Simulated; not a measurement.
Reactions of Ge$_{2}$H$_{8}$Si (`[GeH3][SiH2][GeH3]`).

Calculated with an electronic-structure code (gas phase, PBE0-D4/def2-TZVP geometries, no zero-point term in ΔE). CCSD(T)/CBS adds triple-zeta CCSD(T) − MP2 to the extrapolated MP2 energy (def2 sets, frozen cores). This one scheme is used for every species. Elements past krypton have def2 core potentials. For Br, Ge, Te outer-core shells are correlated without core-valence functions, which leaves a few kJ/mol of doubt a bond. Scalar relativity is left out up to krypton. One conformer a species, not always the lowest.

(1) Order these by ΔE at CCSD(T)/CBS, lowest first. (An estimate is asked.)
A. `[GeH3][SiH2][GeH3]` + `BS` → `B[S][GeH3]` + `[SiH3][GeH3]`
B. `[GeH3][SiH2][GeH3]` + `[SiH3]O[SiH2][SiH3]` → `[SiH3][O][GeH3]` + `[SiH3][SiH2][SiH2][GeH3]`
C. `[GeH3][SiH2][GeH3]` + H₂Te → `[GeH3][TeH]` + `[SiH3][GeH3]`
D. `[GeH3][SiH2][GeH3]` + `CC(F)Br` → `F[CH]([GeH3])Br` + `C[SiH2][GeH3]`
E. `[GeH3][SiH2][GeH3]` + `BO` → `BO[SiH2][GeH3]` + GeH₄
F. `[GeH3][SiH2][GeH3]` + H₂S → `S[SiH2][GeH3]` + GeH₄
G. `[GeH3][SiH2][GeH3]` + `C=CBr` → `[GeH3][Br]` + `C=C[SiH2][GeH3]`
H. `[GeH3][SiH2][GeH3]` + `CNB(Cl)Cl` → `ClB(Cl)[SiH2][GeH3]` + `C[NH][GeH3]`

Largest T1 diagnostic: 0.015, for `BS`.

Results:

(1) G (-104.7 kJ/mol), E (-52.1 kJ/mol), C (-41.6 kJ/mol), F (-31.2 kJ/mol), A (-16.2 kJ/mol), D (+34.0 kJ/mol), B (+69.5 kJ/mol), H (+168.4 kJ/mol).

Wall-clock times of runs on species here (3 to 14 atoms): PBE0-D4/def2-TZVP relaxation (23 runs), 0.6 s to 3.1 min each on 2 to 8 threads, plus one NVIDIA H100 GPU for one of the runs; PBE0-D4/def2-TZVP vibrational analysis (19 runs), 1.5 s to 4.4 min each on 2 to 8 threads. They ran on various AMD EPYC, Arm Neoverse and Intel Xeon processors (where recorded). Some hosts and some GPUs were shared, and the program was a development build.
